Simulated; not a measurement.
Q: Predict a relaxed structure of MgMe(CCH) (C₃H₄Mg), charge 0, singlet, at PBE-D4/def2-TZVP.

A: 
```csv
atom,x (Å),y (Å),z (Å)
Mg1,-0.0068,-0.0030,0.0065
C2,-1.3730,0.2372,1.5626
H3,-1.0494,1.0166,2.2701
H4,-1.5022,-0.6923,2.1389
H5,-2.3668,0.5293,1.1888
C6,1.3268,-0.2318,-1.5129
C7,2.1329,-0.3683,-2.4267
H8,2.8385,-0.4877,-3.2272
```
Point group C3v (tolerance 0.1 Å). This is one stationary point.

Run time: the PBE-D4/def2-TZVP relaxation behind this (8 atoms in its input) needed 2.9 s on 4 threads of Arm Neoverse V1. The host was shared, so the time is rough. The program was a development build.
